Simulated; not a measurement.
Reaction (formal exchange of groups at a Ga–Ge bond): `C#[C][GeH2][GaH2]` + `[CH3][AlH][OH]` → `[OH][AlH][CH2][GaH2]` + `C#[C][GeH3]`

Calculated with an electronic-structure code (gas phase, PBE0-D4/def2-TZVP geometries, no zero-point term in ΔE). CCSD(T)/CBS adds triple-zeta CCSD(T) − MP2 to the extrapolated MP2 energy (def2 sets, frozen cores). Functionals use def2-TZVPP. B3LYP here is the variant with VWN-RPA as its local correlation; programs differ in this. HSE06 is defined as in plane-wave codes. For Ga, Ge outer-core shells are correlated without core-valence functions, which leaves a few kJ/mol of doubt a bond. Scalar relativity is left out up to krypton. Each species was taken in one conformer, which may not be the lowest. Close contacts that the SMILES don't draw, and that count in the energies: Ga···O 2.25 Å in `[OH][AlH][CH2][GaH2]`.

Is it downhill or uphill in electronic energy at CCSD(T)/CBS, and by how much? (An estimate is asked.)

The program gave: Uphill: ΔE = +1.3 kcal/mol.

What do these levels give: PBE0-D4, PBE-QIDH, r2SCAN, PBE0, B3LYP, HSE06, LC-ωPBE, RPA@PBE/def2-TZVPP, CCSD(T)/def2-SVP, SCS-MP2/def2-TZVPP, CCSD(T)/def2-TZVPP, MP2/def2-QZVPP? (Best estimate.)

The program gave: PBE0-D4 3.4, PBE-QIDH 1.4, r2SCAN 2.1, PBE0 3.9, B3LYP 5.8, HSE06 4.0, LC-ωPBE 1.8, RPA@PBE/def2-TZVPP 0.8, CCSD(T)/def2-SVP -1.9, SCS-MP2/def2-TZVPP 1.0, CCSD(T)/def2-TZVPP 0.8, MP2/def2-QZVPP 0.6 kcal/mol.

Largest T1 diagnostic among the species: 0.013.

From BLYP to BHLYP (50 % exact exchange), in def2-TZVPP and without D4, ΔE moves by −3.0 kcal/mol. In def2-TZVPP, CCSD(T) changes the Hartree–Fock value by −3.9 kcal/mol (the triples alone add −0.7 kcal/mol) and MP2 changes it by −4.4 kcal/mol.

Wall-clock times of runs on species here (7 to 10 atoms): LC-wPBE/def2-TZVPP single point (3 runs), 2.2 to 3.2 s each; PBE0-D4/def2-TZVPP single point (4 runs), 1.6 to 3.4 s each; CCSD(T)/def2-SVP single point (4 runs), 1.9 to 7 s each; PBE0-D4/def2-TZVP relaxation (4 runs), 9.5 s to 3.5 min each; CCSD(T)/def2-TZVPP single point (4 runs), 23 s to 2.1 min each; PBE0-D4/def2-TZVP vibrational analysis (4 runs), 76 s to 2.3 min each. They ran on 2 to 4 threads of Arm Neoverse V2 (where recorded). Some hosts were shared, and the program was a development build.
